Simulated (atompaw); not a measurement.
# antimony PAW (atompaw): all-electron and pseudo phase curves

antimony (Sb), PAW, made with atompaw 4.2.0.5 (PBEsol, scalar-relativistic). Core [Kr], reference 4d10 5s2 5p3. Waves: 5s (bound): rc 2.50 bohr; 5s channel at 0.9 Ry: rc 1.75 bohr; 5p (bound): rc 2.50 bohr; 5p channel at 1.45 Ry: rc 2.50 bohr; 4d (bound): rc 1.70 bohr; 4d channel at 1.2 Ry: rc 1.70 bohr. Local part: ultrasoft scheme with l = 3 at 0 Ry, radius 2.35 bohr. Core correction: smooth core density matched at 2.00 bohr. Augmentation charge: sinc compensation charge, radius 2.35 bohr; PAW radius 2.50 bohr; waves and projectors: custom rrkj vanderbiltortho.

The phase is arctan(r·u′/u) with u = r·R(r), unwrapped; energies in Ry, scanned from -4 to 5 Ry. A pole is an energy at which the radial function vanishes at the test radius. The pseudo phase is shifted by a multiple of π to meet the all-electron one at the reference energy, and phase errors are pseudo minus all-electron; the curves can meet again beyond the range given. Levels narrower than the energy grid can be missing from the lists of poles.

Question: For each channel, where are the poles, and over which energies does the pseudopotential scatter like the atom?

Answer:

```csv
channel,radius (bohr),reference energy (Ry),"poles, all-electron","poles, pseudo",unbroken range about the reference energy with phases within 0.05 rad,phase error 1 Ry above the reference energy (rad)
s,2.52,-0.95,0.42,"0.42, 4.74",below 3.6,-0.000
p,2.52,-0.36,1.76,1.76,below 4.4,-0.000
d,2.52,-2.46,"-2.40, 4.14","-2.40, 3.82",below 4.4,-0.002
```

Phases in the p channel:

```tsv
E (Ry)	all-electron	pseudo
-4.00	1.344	1.343
-3.76	1.335	1.334
-3.52	1.324	1.323
-3.28	1.311	1.311
-3.04	1.297	1.296
-2.80	1.280	1.279
-2.56	1.259	1.259
-2.32	1.234	1.234
-2.08	1.203	1.203
-1.84	1.163	1.162
-1.60	1.108	1.108
-1.36	1.031	1.031
-1.12	0.914	0.913
-0.88	0.721	0.721
-0.64	0.383	0.382
-0.40	-0.149	-0.149
-0.16	-0.679	-0.679
0.08	-1.015	-1.016
0.32	-1.208	-1.208
0.56	-1.326	-1.327
0.80	-1.405	-1.405
1.04	-1.462	-1.462
1.28	-1.506	-1.506
1.52	-1.541	-1.541
1.76	-1.571	-1.571
2.00	-1.596	-1.597
2.24	-1.620	-1.620
2.48	-1.642	-1.643
2.72	-1.663	-1.665
2.96	-1.685	-1.687
3.20	-1.708	-1.711
3.44	-1.732	-1.737
3.68	-1.759	-1.768
3.92	-1.790	-1.805
4.16	-1.827	-1.853
4.40	-1.873	-1.921
4.64	-1.933	-2.028
4.88	-2.016	-2.223
```

The atompaw run behind this needed 2.7 s (wall time) on one thread (processor not recorded).
